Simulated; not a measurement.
Problem. Md98+, configuration [He] 2s1. Method: non-relativistic Kohn-Sham, TPSS, spin-polarised, spherical densities, point nucleus; open shells are filled with parallel spins first (spin-orbit coupling, left out, can overturn this in heavy ions); meta-GGA in the generalised Kohn-Sham scheme; relativity is left out, which matters for an element this heavy; computed with a radial shooting solver on a logarithmic mesh with Libxc functionals. Some entries of the table are withheld. Estimate them.

| orbital | occ. | eigenvalue (hartree) | r(max) (bohr) | <r^2> (bohr^2) |
|---|---|---|---|---|
| 1s up | 1 | (1) | 0.009926 | 0.0002967 |
| 1s down | 1 | (2) | 0.009928 | 0.0002967 |
| 2s up | 1 | -1229.959 | 0.05240 | 0.004218 |

Solution. 
(1) 1s up eigenvalue (hartree): -4995.947
(2) 1s down eigenvalue (hartree): -4994.931

Run time: the run behind this took 0.07 s of wall time on one thread (processor not recorded).
